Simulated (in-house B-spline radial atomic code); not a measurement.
Ionisation energies along the 50-electron series, configuration 1s2 2s2 2p6 3s2 3p6 3d10 4s2 4p6 4d10 4f5/2(4), as differences of self-consistent energies. Dirac energy differences include first-order Breit, QED and recoil terms. NIST's values go from ground level to ground level; the uncertainty of those that are theory runs from under 0.1 % in few-electron ions to several per cent in heavy many-electron ones. Computed with an all-electron radial atomic-structure program (B-spline basis): Dirac-Hartree-Fock, jj configuration that fills j = l - 1/2 first, finite nuclei.

For ions that NIST doesn't list, the configuration is carried over from the isoelectronic series.

A number in brackets counts the electrons of a j subshell.

```tsv
ion	configuration after	ionisation energy (eV)	IE/(q+1)² (eV)	-ε less Coulomb ΔSCF (eV)	Breit and QED recoil part (eV)
Bh57+	[Kr] 4d10 4f5/2(3)	3469.1	1.0312	2.788	-1.6821
Hs58+	[Kr] 4d10 4f5/2(3)	3581.6	1.0289	2.793	-1.7785
Mt59+	[Kr] 4d10 4f5/2(3)	3695.9	1.0266	2.7978	-1.8784
Ds60+	[Kr] 4d10 4f5/2(3)	3811.9	1.0244	2.8024	-1.9816
Rg61+	[Kr] 4d10 4f5/2(3)	3929.7	1.0223	2.8069	-2.0883
Cn62+	[Kr] 4d10 4f5/2(3)	4049.2	1.0202	2.8111	-2.1986
Fl64+	[Kr] 4d10 4f5/2(3)	4293.4	1.0162	2.819	-2.4306
Mc65+	[Kr] 4d10 4f5/2(3)	4418.1	1.0143	2.8227	-2.5524
Lv66+	[Kr] 4d10 4f5/2(3)	4544.6	1.0124	2.8262	-2.6783
Ts67+	[Kr] 4d10 4f5/2(3)	4672.8	1.0106	2.8295	-2.8084
Og68+	[Kr] 4d10 4f5/2(3)	4802.8	1.0088	2.8326	-2.9428
```

Run times: 22 timed runs behind this took 0.41 to 1.5 s of wall time each (median 0.67 s), on one thread (processor not recorded).
